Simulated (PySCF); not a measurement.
C₃H₉PSi.
Structure used (GFN2-xTB), in Å, numbered top down from 1:
```
atom  x, y, z in Å
C1     1.1518   -1.3689   -0.5175
Si2    0.1623    0.1715    0.0154
P3     1.2382    2.0930    0.4119
C4    -1.4667   -0.0781    0.9404
C5    -1.6397    0.3158   -0.5339
H6     1.8801   -1.6440    0.2398
H7     0.4919   -2.2151   -0.6748
H8     1.6900   -1.1834   -1.4428
H9     2.1812    1.5139    1.2464
H10    2.0741    1.9782   -0.6875
H11   -1.8070    0.6512    1.6610
H12   -1.7969   -1.0734    1.1991
H13   -2.0706   -0.4430   -1.1702
H14   -2.0894    1.2820   -0.7095
```

NICS is the negative of the GIAO shielding at a point without a nucleus: at the ring centre (0) and 1 Å above and below it (1); zz is the component along the ring normal. Level: GIAO PBE0/pcSseg-1 (PySCF, non-relativistic, gas phase) on the GFN2-xTB geometry, one conformer.

Ring bond lengths (Å), with Mayer bond orders in brackets: Si2–C4 1.890 (0.96), C4–C5 1.536 (0.90), C5–Si2 1.889 (0.96).

Q: Give the NICS values of each ring in ppm.

A: 
```tsv
ring	type	NICS(0)	NICS(1), two faces	NICS(1)zz, two faces	rms pucker (Å)	centre to ring atoms, mean (Å)
Si2–C4–C5	3-membered ring with Si; formal bonds all single	-27.1	-7.4 / -8.1	-15.3 / -16.2	0.00	1.02
```

Q: What do they say, and how far can they be read as aromaticity?

A: 
- Si2–C4–C5: mean NICS(1)zz -15.8 ppm, shielded. Si2, C4, C5 have four or more neighbours, so the value isn't read as a sign of a π ring current. NICS(0) lies 19 ppm below the mean NICS(1).

Q: At the second NICS(1) probe listed for ring Si2–C4–C5, 1 Å off the ring, how large is the induced field along the normal in 11.7 T applied along it?

A: NICSzz × B0 = -16.2 ppm × 11.7 T = -190 μT, against the applied field.

The run took 10 s wall on an x86-64 server with one thread, shared host. This is the whole shielding run at PBE0/pcSseg-1, SCF included.
